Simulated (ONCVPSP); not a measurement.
In ONCV: all-electron and pseudo phase curves

- Element: In (Z = 49)
- Generator: ONCVPSP 4.0.1
- Type: optimised norm-conserving Vanderbilt (ONCV)
- Functional: PBEsol
- Relativity: scalar-relativistic
- Frozen core: [Ar] 3d10
- Valence charge: 21
- Reference configuration: 4s2 4p6 4d10 5s2 5p1
- Partial waves: 4s+5s: rc 1.25 bohr, ncon 4, nbas 7, qcut 9.3 1/bohr, 2 projectors; 4p+5p: rc 1.50 bohr, ncon 4, nbas 7, qcut 11.3 1/bohr, 2 projectors; 4d: rc 1.35 bohr, ncon 3, nbas 8, qcut 11.7 1/bohr, 2 projectors, debl 1.1 Ha
- Local potential: polynomial inside 1.10 bohr (lpopt 4, dvloc0 3 Ha)
- Core correction: polynomial model core, fcfact 0.25

The phase is arctan(r·R′/R) of the radial function R(r), unwrapped; energies in Ha, scanned from -6 to 5 Ha. A pole is an energy at which the radial function vanishes at the test radius. The pseudo phase is shifted by a multiple of π to meet the all-electron one at the reference energy, and phase errors are pseudo minus all-electron; the curves can meet again beyond the range given. Levels narrower than the energy grid can be missing from the lists of poles.

```json
{"channel": "s", "radius (bohr)": "1.27", "reference energy (Ha)": "-0.30", "poles, all-electron": "-3.23", "poles, pseudo": "-3.23", "unbroken range about the reference energy with phases within 0.05 rad": "the whole range", "phase error 1 Ha above the reference energy (rad)": "-0.000"}
{"channel": "p", "radius (bohr)": "1.52", "reference energy (Ha)": "-0.09", "poles, all-electron": "-2.35", "poles, pseudo": "-2.35", "unbroken range about the reference energy with phases within 0.05 rad": "the whole range", "phase error 1 Ha above the reference energy (rad)": "-0.000"}
{"channel": "d", "radius (bohr)": "1.37", "reference energy (Ha)": "-0.68", "poles, all-electron": "0.95", "poles, pseudo": "0.95", "unbroken range about the reference energy with phases within 0.05 rad": "the whole range", "phase error 1 Ha above the reference energy (rad)": "-0.000"}
```

Phases in the d channel:

```csv
E (Ha),all-electron,pseudo
-5.96,1.268,1.268
-5.40,1.242,1.242
-4.84,1.208,1.207
-4.28,1.161,1.161
-3.72,1.094,1.094
-3.16,0.988,0.988
-2.60,0.796,0.796
-2.04,0.394,0.394
-1.48,-0.361,-0.361
-0.92,-0.988,-0.989
-0.36,-1.288,-1.288
0.20,-1.445,-1.445
0.76,-1.544,-1.544
1.32,-1.618,-1.618
1.88,-1.683,-1.683
2.44,-1.747,-1.747
3.00,-1.819,-1.819
3.56,-1.911,-1.912
4.12,-2.047,-2.049
4.68,-2.278,-2.284
```

Run time: the ONCVPSP run behind this took 3.5 s of wall time on one thread (processor not recorded).
